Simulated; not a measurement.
The numbers below are computed, except where a source is named.
Problem. Ionisation ladder of uranium, from U44+ to U65+. Each ion is in the ground configuration listed by NIST, and IE = E(next ion) - E(this ion). Code: a radial shooting solver on a logarithmic mesh with Libxc functionals. Model: Dirac Kohn-Sham, PBE, spin-unpolarised, spherical densities, point nucleus; open shells are shared between the two j in proportion to 2j + 1.

| species | configuration | IE, Delta-SCF (eV) | <r> HOMO (bohr) |
|---|---|---|---|
| U44+ | [Kr] 4d10 4f2 | 2131.9 | 0.302 |
| U45+ | [Kr] 4d10 4f1 | 2208.3 | 0.299 |
| U46+ | [Kr] 4d10 | 2602.4 | 0.321 |
| U47+ | [Kr] 4d9 | 2674.4 | 0.320 |
| U48+ | [Kr] 4d8 | 2746.9 | 0.318 |
| U49+ | [Kr] 4d7 | 2820.0 | 0.316 |
| U50+ | [Kr] 4d6 | 2893.7 | 0.314 |
| U51+ | [Kr] 4d5 | 2967.9 | 0.312 |
| U52+ | [Kr] 4d4 | 3042.7 | 0.310 |
| U53+ | [Kr] 4d3 | ? | 0.309 |
| U54+ | [Kr] 4d2 | 3193.8 | 0.307 |
| U55+ | [Kr] 4d1 | 3270.1 | 0.305 |
| U56+ | [Kr] | 3711.9 | 0.311 |
| U57+ | [Ar] 3d10 4s2 4p5 | 3788.4 | 0.309 |
| U58+ | [Ar] 3d10 4s2 4p4 | 3865.2 | 0.308 |
| U59+ | [Ar] 3d10 4s2 4p3 | 3942.1 | 0.307 |
| U60+ | [Ar] 3d10 4s2 4p2 | ? | 0.305 |
| U61+ | [Ar] 3d10 4s2 4p1 | 4096.1 | 0.304 |
| U62+ | [Ar] 3d10 4s2 | ? | 0.285 |
| U63+ | [Ar] 3d10 4s1 | 4619.2 | 0.284 |
| U64+ | [Ar] 3d10 | 7474.2 | 0.136 |
| U65+ | [Ar] 3d9 | ? | 0.135 |

Estimate the withheld Delta-SCF values.

Solution. U53+: 3118.0 eV (NIST 3147); U60+: 4019.1 eV (NIST 4214); U62+: 4538.5 eV (NIST 4513); U65+: 7647.5 eV (NIST 7550).

Beside tabulated values, note that spin-unpolarised runs miss the spin-polarisation part of the exchange energy of open shells.

Time and hardware: 23 timed runs behind this took 0.07 to 0.13 s of wall time each (median 0.1 s), on one thread (processor not recorded).
